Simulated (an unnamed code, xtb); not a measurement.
**C4H4BrN3: 8 structures ranked**

8 gas-phase structures of C4H4BrN3, from a drawn sample of its isomers (lower ones may exist). Each was relaxed with GFN2-xTB; where two conformers were screened, the lower at r2SCAN-D4/def2-SVP is listed:

A. `C=Cn1cnnc1Br`, a singlet
B. `Br/C=C\n1cncn1`, a singlet
C. `Nc1cncnc1Br`, a singlet
D. `Cc1ncnnc1Br`, a singlet
E. `C=Cn1ncnc1Br`, a singlet
F. `Cc1nncnc1Br`, a singlet
G. `Cc1ncnc(Br)n1`, a singlet
H. `C=Cc1nnc(Br)[nH]1`, a singlet

Estimate their order in r2SCAN-D4/def2-SVP energy at these geometries, lowest first.

Calculated order at r2SCAN-D4/def2-SVP: C (0.0), G (1.4), E (28.8), B (28.9), F (29.0), H (30.6), D (30.6), A (39.8) kcal/mol. Less than 1 kcal/mol parts E and B; B and F; H and D, so the order within those pairs means little. CCSD(T)/def2-SVP + ΔMP2/def2-TZVPP after further relaxation puts G lowest instead.

Energies above the lowest of each column, in kcal/mol; the last columns are at PBE0-D3(BJ)/def2-SVP geometries and were run for some of them only (a dash: not run or not comparable):

| structure | GFN2-xTB | HF/STO-3G | r2SCAN-D4/def2-SVP | PBE0-D3(BJ)/def2-SVP | CCSD(T)/def2-SVP + ΔMP2/def2-TZVPP |
| --- | --- | --- | --- | --- | --- |
| C | 6.9 | 13.7 | 0.0 | 0.0 | 1.9 |
| G | 0.0 | 0.0 | 1.4 | 1.2 | 0.0 |
| E | 19.8 | 27.8 | 28.8 | 27.6 | 26.0 |
| B | 22.7 | 30.3 | 28.9 | – | – |
| F | 26.0 | 21.9 | 29.0 | – | – |
| H | 26.8 | 29.9 | 30.6 | – | – |
| D | 26.8 | 21.8 | 30.6 | – | – |
| A | 25.3 | 33.3 | 39.8 | – | – |

CCSD(T)/def2-SVP + ΔMP2/def2-TZVPP puts G lowest of those it was run on; r2SCAN-D4/def2-SVP picks C, PBE0-D3(BJ)/def2-SVP picks C. CCSD(T)/def2-SVP + ΔMP2/def2-TZVPP orders those it was run on as G (0.0), C (1.9), E (26.0) kcal/mol. Flexible structures stand in one conformer each, not always the lowest. Frequencies (GFN2-xTB) were run for C, E, G alone. ΔMP2 is the change of the MP2 energy from the smaller to the larger basis.

Over these structures GFN2-xTB departs from r2SCAN-D4/def2-SVP by 4.2 kcal/mol on average once a common shift is removed. The r2SCAN-D4/def2-SVP energy: about 2.3 s on a shared host (unnamed code).

Hardware used for the timed runs behind this: 4 threads of Arm Neoverse V1. The machines were shared with other jobs. The unnamed code was a development build.
